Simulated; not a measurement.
Results at the PBE0-D4/def2-TZVP geometry: size of the dipole moment (PBE/def2-TZVPP) 1.23 D; HOMO energy (B3LYP/def2-TZVPP) -6.29 eV; HOMO energy (PBE/def2-TZVPP) -5.50 eV.

Each molecule was computed in one conformer, which needn't be the lowest.

Which molecule gave them?
A. `[AlH2][C@H]1[SiH2][Si@@H]1S`
B. `O[Si](O)(O)CF`
C. `BS[SiH2]C`
D. `C1[CH2][GeH2][SiH2]1`

A. The others give `C1[CH2][GeH2][SiH2]1`: 0.76, -7.12, -6.27; `O[Si](O)(O)CF`: 0.57, -8.34, -6.94; `BS[SiH2]C`: 1.81, -7.82, -6.95.

B3LYP here is the variant with VWN-RPA as its local correlation; programs differ in this.

Wall-clock time of a run on species here: PBE0-D4/def2-TZVP vibrational analysis, 2.4 min. It ran on 2 threads of Intel Xeon Platinum 8581C. Shared host; development build.
